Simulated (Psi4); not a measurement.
C3H6Cl (SMILES [CH2]CCCl), doublet, at a GFN2-xTB geometry.

The Psi4 input:
```
memory 2 GB

molecule mol {
0 2
C     1.010045   -0.591413    0.018048
C     2.396231   -0.098797   -0.000171
C     0.024378    0.593068   -0.015337
H     0.814359   -1.169538    0.923615
H     0.809536   -1.218372   -0.854187
Cl   -1.663547    0.014864   -0.000389
H     2.867452    0.161315   -0.927701
H     2.899853    0.147328    0.913810
H     0.152036    1.229211    0.859764
H     0.153137    1.180222   -0.923928
}

set {
  basis 6-31g*
  reference uhf
  freeze_core true
}

energy('mp2')
print_variables()
```

**Question.** Estimate the total energy that Psi4 1.11 with MP2/6-31G* returns for this input.

**Answer.** -577.029174 Ha

**Question.** Give the number of basis functions at the level MP2/6-31G*.

**Answer.** 76

These values belong to the state on which the SCF converged, which isn't shown to be the lowest.
